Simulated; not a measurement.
Fe+, 25 electrons, occupied as [Ar] 3d5 4s1 4f1 (not the ground configuration).

Method: scalar-relativistic Kohn-Sham, r2SCAN, spin-polarised, spherical densities, finite nucleus; open shells are filled with parallel spins first; meta-GGA in the generalised Kohn-Sham scheme; Fermi nuclear charge, rms radius 3.7377 fm; computed with a radial shooting solver on a logarithmic mesh with Libxc functionals.

Energy parts (eV):
part                      energy
total                 -34611.443
kinetic                35028.679
electron-nucleus      -82251.361
Hartree                14120.535
exchange-correlation   -1509.296

Orbitals (lengths in bohr, moments of r in powers of bohr):
orbital  occ.  eigenvalue (eV)      <r>   <1/r>
1s up       1        -7044.841  0.05847   25.97
1s down     1        -7044.815  0.05847   25.97
2s up       1        -852.4738   0.2667   5.569
2s down     1        -849.0536   0.2660   5.585
2p up       3        -727.9149   0.2358   5.449
2p down     3        -725.2980   0.2350   5.463
3s up       1        -122.0429   0.8029   1.763
3s down     1        -114.2855   0.8085   1.745
3p up       3         -86.4778   0.8445   1.625
3p down     3         -78.7355   0.8516   1.608
3d up       5         -30.9630   0.9961   1.306
4s up       1         -20.1161    2.367  0.5550
4f up       1          -2.4444    8.790  0.1287

The highest occupied level is 4f up at -2.444 eV. The electron density at the nucleus is 1.52e+04 e/bohr^3 (large components only). Summed over all electrons, <r^2> = 105.7 bohr^2, which gives a Langevin (diamagnetic) susceptibility term of -83.7 x 10^-6 cm^3/mol. The spin density at the nucleus is 9.82 e/bohr^3 (1s 0.19, 2s -3.52, 3s 2.41, 4s 10.74).

Empty levels of this run are not shown, since the potential may be unsettled where no density lies.

Time and hardware: the calculation behind this needed 0.25 s (wall time) on one thread (processor not recorded).
